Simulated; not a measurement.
Q: Og, 118 electrons, occupied as [Rn] 5f14 6d9.5 7s2 7p6 7d0.5 (fractional occupations, a model configuration). Method: Dirac Kohn-Sham, PBEsol, spin-unpolarised, spherical densities, point nucleus; open shells fill j = l - 1/2 first; computed with a radial shooting solver on a logarithmic mesh with Libxc functionals. Some entries of the table are withheld. Estimate them.

orbital,occ.,eigenvalue (eV),<r> (bohr)
1s1/2,2,-224795.4,0.008652
2s1/2,2,(1),0.03559
2p1/2,2,-45548.23,0.02723
2p3/2,4,-30595.96,0.04197
3s1/2,2,-12757.76,0.09576
3p1/2,2,-12120.66,0.08839
3p3/2,4,-8463.769,0.1147
3d3/2,4,-7631.903,0.09745
3d5/2,6,-7063.094,0.1042
4s1/2,2,-3757.996,0.2061
4p1/2,2,-3459.919,0.2020
4p3/2,4,-2398.755,0.2493
4d3/2,4,-1989.002,0.2401
4d5/2,6,-1831.468,0.2520
4f5/2,6,-1296.083,0.2307
4f7/2,8,-1248.936,0.2362
5s1/2,2,-1043.569,0.4044
5p1/2,2,-910.4971,0.4102
5p3/2,4,-594.1107,0.5001
5d3/2,4,-416.6460,0.5224
5d5/2,6,-374.5644,0.5471
6s1/2,2,-227.7021,0.7986
6p1/2,2,-176.8467,0.8424
5f5/2,6,-161.5074,0.6065
5f7/2,8,-151.7274,0.6205
6p3/2,4,-100.9597,1.054
6d3/2,4,-43.3598,1.255
6d5/2,5.5,-36.2994,1.335
7s1/2,2,-31.4237,1.767
7p1/2,2,-18.0354,2.039
7p3/2,4,-7.9314,2.818
7d3/2,0.5,-0.3996,(2)
7d5/2,0,-0.3605,(3)

A: 
(1) 2s1/2 eigenvalue (eV): -47036.84
(2) 7d3/2 <r> (bohr): 11.17
(3) 7d5/2 <r> (bohr): 12.44

The calculation behind this took 0.27 s of wall time on one thread (processor not recorded).
